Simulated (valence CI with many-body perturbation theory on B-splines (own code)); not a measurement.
## Sg XXV: calculated level list

Computed by relativistic CI+MBPT: four valence electrons over a frozen Dirac-Fock core [Xe] 4f14 5d10, radial functions for each j: 7 s, 7 p, 7 d, 7 f, 4 g, 2 h, with the one-electron correlation potential Σ1, the two-electron term Σ2, the three-electron term Σ3, Breit, model QED; selected CI, second order for the rest, scaled by the run's own slope (own B-spline code, finite nucleus).

No measured levels were compared; by estimate terms of the open shell hold to a few per cent of their energy, and close levels can change places; configurations with another count of f electrons can be misplaced by thousands of cm⁻¹. The start configuration was taken from a lighter ion of the sequence.

Levels 91 to 135 of 198, with energies above the lowest level, (5f5/2^2 6s^2) J=4. "Leading %" is the weight of the configuration and term that name the level; weights of strongly mixed levels are sums over their largest components and can fall short. In the jj column 3d3/2^4 stands for four electrons in 3d with j = 3/2. Lifetimes count E1, E2, E3, M1 and M2 decay at the calculated energies, and are blank where another channel may lead or the interval is too uncertain; long ones can be off by a factor of two.

```tsv
No.	Configuration	Term	J	E (cm⁻¹)	Leading %	Second component	Lifetime	Leading jj
91	5f3 6s	3G°	4	185330	52	32 % 5f3 6s 3F°	1.28 μs	5f5/2 5f7/2^2 6s (57 %)
92	5f4	3G	5	185960	28	19 % 5f4 3I	2.30 μs	5f5/2^3 5f7/2 (85 %)
93	5f3 6s	3G°	3	190430	48	20 % 5f3 6s 3D°	782 ns	5f5/2 5f7/2^2 6s (73 %)
94	5f3 6s	3F°	4	191730	56	29 % 5f3 6s 3G°	1.29 μs	5f5/2 5f7/2^2 6s (76 %)
95	5f3 6s	1K°	7	193900	35	34 % 5f3 6s 3I°	8.08 μs	5f7/2^3 6s (91 %)
96	5f4	5F	4	194020	31	21 % 5f4 3F	1.44 μs	5f5/2^3 5f7/2 (72 %)
97	5f4	5I	6	195950	44	43 % 5f4 3K	8.77 μs	5f5/2^2 5f7/2^2 (84 %)
98	5f3 6s	1G°	4	196030	48	28 % 5f3 6s 3F°	1.80 μs	5f5/2 5f7/2^2 6s (50 %)
99	5f3 6s	3G°	5	197390	58	17 % 5f3 6s 1H°	2.47 μs	5f5/2 5f7/2^2 6s (50 %)
100	5f3 6s	1F°	3	200350	41	22 % 5f3 6s 3F°	236 ns	5f5/2 5f7/2^2 6s (77 %)
101	5f3 6s	3H°	6	200520	53	19 % 5f3 6s 5G°	2.79 μs	5f7/2^3 6s (84 %)
102	5f4	5I	7	202840	53	39 % 5f4 3L	18.8 μs	5f5/2^2 5f7/2^2 (80 %)
103	5f4	5D	1	203540	70	29 % 5f4 3P	3.09 μs	5f5/2^3 5f7/2 (93 %)
104	5f3 6s	3P°	2	203940	30	27 % 5f3 6s 1D°	1.90 μs	5f7/2^3 6s (92 %)
105	5f3 6s	1G°	4	205440	52	16 % 5f3 6s 3H°	1.32 μs	5f7/2^3 6s (53 %)
106	5f4	5G	4	206100	27	19 % 5f4 3F	1.21 μs	5f5/2^3 5f7/2 (67 %)
107	5f3 6s	3D°	1	207450	42	34 % 5f3 6s 1P°	2.00 μs	5f7/2^3 6s (94 %)
108	5f4	3M	8	207680	39	37 % 5f4 5I	11.5 μs	5f5/2^2 5f7/2^2 (85 %)
109	5f4	3H	4	209820	30	24 % 5f4 5G	2.63 μs	5f5/2^2 5f7/2^2 (90 %)
110	5f3 6s	3D°	3	210190	55	16 % 5f3 6s 1F°	830 ns	5f7/2^3 6s (59 %)
111	5f4	5F	2	210990	35	20 % 5f4 1D	1.49 μs	5f5/2^2 5f7/2^2 (80 %)
112	5f4	5G	5	211610	39	22 % 5f4 3G	2.00 μs	5f5/2^2 5f7/2^2 (54 %)
113	5f3 6s	3G°	5	211700	37	36 % 5f3 6s 1H°	916 ns	5f7/2^3 6s (90 %)
114	5f4	3G	3	212580	38	27 % 5f4 5G	1.44 μs	5f5/2^2 5f7/2^2 (89 %)
115	5f4	3H	6	212960	35	24 % 5f4 5G	1.20 μs	5f5/2^3 5f7/2 (76 %)
116	5f4	3I	5	213520	30	27 % 5f4 5F	2.08 μs	5f5/2^2 5f7/2^2 (73 %)
117	5f4	3F	2	213850	26	23 % 5f4 1D	1.47 μs	5f5/2^2 5f7/2^2 (77 %)
118	5f4	5D	3	214980	31	24 % 5f4 3F	754 ns	5f5/2^2 5f7/2^2 (56 %)
119	5f3 6s	1D°	2	216040	41	29 % 5f3 6s 3D°	1.01 μs	5f7/2^3 6s (50 %)
120	5f4	3P	1	216740	62	22 % 5f4 5F	1.33 μs	5f5/2^2 5f7/2^2 (95 %)
121	5f4	3M	9	220980	71	29 % 5f4 3L	15.8 μs	5f5/2^2 5f7/2^2 (99 %)
122	5f4	5D	2	221550	33	22 % 5f4 1D	1.85 μs	5f5/2^2 5f7/2^2 (65 %)
123	5f4	3L	8	221760	64	31 % 5f4 1L	5.07 μs	5f5/2^2 5f7/2^2 (96 %)
124	5f4	3F	4	222010	48	13 % 5f4 5F	2.56 μs	5f5/2^2 5f7/2^2 (90 %)
125	5f4	3P	0	223390	90	9 % 5f4 5D	2.51 μs	5f5/2^2 5f7/2^2 (97 %)
126	5f4	3H	5	223620	49	15 % 5f4 5G	2.20 μs	5f5/2^2 5f7/2^2 (82 %)
127	5f4	3F	2	225100	40	23 % 5f4 5G	455 ns	5f5/2^2 5f7/2^2 (91 %)
128	5f4	3I	6	226130	56	28 % 5f4 3H	2.04 μs	5f5/2^2 5f7/2^2 (94 %)
129	5f4	3I	7	230840	47	30 % 5f4 1K	3.20 μs	5f5/2^2 5f7/2^2 (92 %)
130	5f4	3F	3	231440	37	34 % 5f4 3D	1.06 μs	5f5/2^2 5f7/2^2 (72 %)
131	5f4	3H	6	233470	40	29 % 5f4 1I	2.02 μs	5f5/2^2 5f7/2^2 (72 %)
132	5f4	3H	4	235040	30	26 % 5f4 3G	981 ns	5f5/2^2 5f7/2^2 (58 %)
133	5f4	3M	10	236990	58	42 % 5f4 1N	68.7 μs	5f5/2^2 5f7/2^2 (91 %)
134	5f4	3H	4	237670	41	22 % 5f4 3F	574 ns	5f5/2^2 5f7/2^2 (92 %)
135	5f4	3K	6	239330	39	38 % 5f4 5G	680 ns	5f5/2^2 5f7/2^2 (81 %)
```

Where two levels of one J and parity lie close, their mixing, g and order are uncertain.

Cost: the calculation behind this took 4.5 min (wall time) on one thread of Intel Xeon at 2.3 GHz. The host was shared with other jobs, which can slow a run.
